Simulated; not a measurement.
Program: an electronic-structure code. Geometries: PBE0-D4/def2-TZVP. ΔE: electronic, gas phase. CCSD(T)/CBS is the MP2 limit (def2-TZVPP, def2-QZVPP) plus CCSD(T) − MP2 in def2-TZVPP, frozen cores. DFT in def2-TZVPP. B3LYP here is the variant with VWN-RPA as its local correlation; programs differ in this. One conformer a species, not always the lowest.

Reaction (substitution at a C–N bond): `CNC(C)F` + `COB(N)O` → `COB(N)OC` + `CC(N)F`

`CNC(C)F`:

Z-matrix (Å, degrees):
```
C
N 1 1.449
H 1 1.091 2 109.4
H 1 1.096 2 113.8 3 -121.9
H 1 1.093 2 109.1 3 117.4
C 2 1.403 1 116.1 3 -175.5
H 2 1.012 1 112.1 3 55.2
F 6 1.421 2 111.9 1 -60.4
C 6 1.505 2 112.5 1 179.0
H 6 1.095 2 108.8 1 54.4
H 9 1.093 6 110.1 2 57.6
H 9 1.090 6 110.2 2 177.0
H 9 1.090 6 110.2 2 -62.4
```

`COB(N)O`:

```xyz
11

C    -0.937    0.134   -1.269
O    -0.467   -0.807   -0.339
B     0.396   -0.437    0.665
N     0.868    0.880    0.839
O     0.816   -1.409    1.538
H    -0.116    0.580   -1.841
H    -1.600   -0.380   -1.966
H    -1.505    0.935   -0.781
H     0.617    1.652    0.252
H     1.498    1.111    1.585
H     0.430   -2.259    1.319
```

`COB(N)OC`:

```xyz
14

C     2.022    0.009    0.224
O     0.713   -0.439   -0.009
B    -0.349    0.431    0.047
N    -0.211    1.806    0.334
O    -1.606   -0.055   -0.188
C    -1.795   -1.420   -0.478
H     2.695   -0.844    0.129
H     2.133    0.424    1.233
H     2.324    0.769   -0.506
H    -1.012    2.410    0.366
H     0.662    2.261    0.520
H    -1.262   -1.715   -1.386
H    -1.451   -2.057    0.342
H    -2.864   -1.581   -0.627
```

`CC(N)F`:

Cartesian coordinates in Å:
```
C -0.829 -0.681 -0.412
C 0.175 0.430 -0.250
N 1.172 0.112 0.693
F -0.543 1.595 0.113
H -1.295 -0.908 0.550
H -0.336 -1.580 -0.785
H -1.611 -0.384 -1.111
H 0.652 0.683 -1.201
H 0.776 -0.128 1.593
H 1.839 0.862 0.810
```

```json
{"level": "B3LYP-D4", "ΔE (kJ/mol)": "23.1"}
{"level": "r2SCAN", "ΔE (kJ/mol)": "25.8"}
{"level": "HF/def2-TZVPP", "ΔE (kJ/mol)": "20.2"}
{"level": "CCSD(T)/def2-TZVPP", "ΔE (kJ/mol)": "26.5"}
{"level": "MP2/def2-QZVPP", "ΔE (kJ/mol)": "30.3"}
{"level": "SCS-MP2/def2-QZVPP", "ΔE (kJ/mol)": "27.1"}
{"level": "MP2/CBS(def2)", "ΔE (kJ/mol)": "30.7"}
{"level": "CCSD/CBS(def2)", "ΔE (kJ/mol)": "27.0"}
```

Q: What does CCSD(T)/CBS give? (Estimate.)

A: Computed: +27.5 kJ/mol. The listed levels differ from it by -4.4, -1.7, -7.3, -1.0, 2.8, -0.4, 3.2, -0.5 kJ/mol.

Largest T1 diagnostic among the species: 0.011.

In def2-TZVPP, CCSD(T) changes the Hartree–Fock value by +6.3 kJ/mol (the triples alone add +0.5 kJ/mol) and MP2 changes it by +9.5 kJ/mol.

CCSD(T)/CBS has its own doubt, a few kJ/mol and more with outer-core shells, so smaller differences from it don't rank the levels.

Wall-clock times of runs on species here (10 to 14 atoms): PBE0-D4/def2-TZVPP single point (4 runs), 2 to 3.1 s each; B3LYP-D4/def2-TZVPP single point (4 runs), 3 to 4.5 s each; PBE0-D4/def2-TZVP relaxation (4 runs), 19 to 76 s each; MP2/def2-QZVPP single point (4 runs), 20 to 31 s each; PBE0-D4/def2-TZVP vibrational analysis (3 runs), 1.9 to 2.2 min each; CCSD(T)/def2-TZVPP single point (4 runs), 1.7 to 4.2 min each. They ran on 2 to 8 threads of Arm Neoverse V1 or Arm Neoverse V2 (where recorded). Some hosts were shared, so the times are rough. The program was a development build.
